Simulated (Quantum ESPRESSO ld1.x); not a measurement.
Values are calculated unless marked as measured or tabulated.
Isoelectronic series with 20 electrons, all held in the configuration [Ar] 4s2, which need not be the ground one along the series. Code: ld1.x of Quantum ESPRESSO 7.5. Model: scalar-relativistic Kohn-Sham, relativistic LDA (MacDonald-Vosko exchange, VWN5 correlation), spin-unpolarised, spherical densities, point nucleus. Total energies (hartree) and mean radii <r> (bohr):

ion,E (hartree),4s,3p
Ca,-678.2749,3.975,1.274
Ni8+,-1489.3378,1.490,0.6803
Kr16+,-2636.2921,0.9692,0.4685
Ru24+,-4129.6319,0.7205,0.3573
Te32+,-5984.2731,0.5720,0.2882
Nd40+,-8220.050,0.4725,0.2408
Er48+,-10862.948,0.4006,0.2063
Os56+,-13947.095,0.3458,0.1799
Po64+,-17517.974,0.3023,0.1590
U72+,-21637.901,0.2667,0.1420
Fm80+,-26396.028,0.2366,0.1279

Timing: 11 timed runs behind this needed 1.1 to 1.7 s of wall time each (median 1.4 s), on one thread (processor not recorded).
